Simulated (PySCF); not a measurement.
Job file and geometry (Å, from GFN2-xTB) of an NMR shielding run on `[PH2][GeH2][Cl]`, ClGeH4P, PySCF 2.14.0, density-fitted response routines, GIAO PBE0/pcSseg-1 NMR shielding, non-relativistic, gas phase; density fitting, a coarse starting grid and PySCF grid level 2 are the driver's defaults:

```
$ OMP_NUM_THREADS=1 python probes_run.py task.json out

{"job": {"kind": "nmr", "xc": "PBE0", "basis": "pcSseg-1"}, "charge": 0, "multiplicity": 1}
P      1.490201    -0.597868     0.297574
Ge    -0.771545    -0.203652     0.034356
Cl    -1.173996     1.747458    -0.688519
H      1.772314    -0.074769    -0.960000
H      1.680994     0.634014     0.913942
H     -1.435113    -1.152114    -0.951075
H     -1.559522    -0.348165     1.326644
```

**Question.** What does the program print?

**Answer.** 
```
coarse grid: 30032 points
cycle   1  E = -2880.1392190050  dE = -5.762e-01  |g| = 8.906e-01  |ddm| = 2.472e+00
cycle   2  E = -2880.1030359917  dE =  3.618e-02  |g| = 9.595e-01  |ddm| = 1.056e+00
cycle   3  E = -2880.1987113617  dE = -9.568e-02  |g| = 8.600e-02  |ddm| = 6.938e-01
cycle   4  E = -2880.2000206185  dE = -1.309e-03  |g| = 1.958e-02  |ddm| = 1.061e-01
cycle   5  E = -2880.2001500036  dE = -1.294e-04  |g| = 1.875e-03  |ddm| = 2.911e-02
cycle   6  E = -2880.2001510775  dE = -1.074e-06  |g| = 3.700e-04  |ddm| = 2.720e-03
final grid: 58200 points
cycle   7  E = -2880.2001717026  dE = -3.078e-08  |g| = 3.338e-04  |ddm| = 1.026e-03
cycle   8  E = -2880.2001717094  dE = -6.798e-09  |g| = 2.998e-04  |ddm| = 8.312e-04
cycle   9  E = -2880.2001717321  dE = -2.276e-08  |g| = 3.860e-05  |ddm| = 3.981e-04
cycle  10  E = -2880.2001717324  dE = -2.456e-10  |g| = 4.044e-06  |ddm| = 3.621e-05
converged SCF energy = -2880.2001717324

GIAO shielding tensors (ppm)
atom      isotropic    diamagn.    paramagn.     s11        s22        s33       span
  0 P      575.825     966.020    -390.195    560.018    564.051    603.406     43.388
  1 Ge    1354.407    2756.598   -1402.191   1140.612   1365.104   1557.506    416.895
  2 Cl     985.066    1148.994    -163.928    932.746    936.792   1085.661    152.915
  3 H       29.872      29.044       0.828     24.600     27.656     37.359     12.759
  4 H       29.890      29.044       0.846     24.587     27.710     37.374     12.786
  5 H       26.125      28.198      -2.073     18.827     21.848     37.701     18.874
  6 H       26.126      28.175      -2.048     18.815     21.845     37.718     18.903
```

Relativistic effects, spin–orbit coupling among them, are left out; they matter for Ge and for the light atoms bonded to it.

Size and cost of the density-fitted run: 109 basis functions, 6.6 s wall time on 1 thread of an Arm Neoverse V2, shared host; peak memory 0.5 GiB.
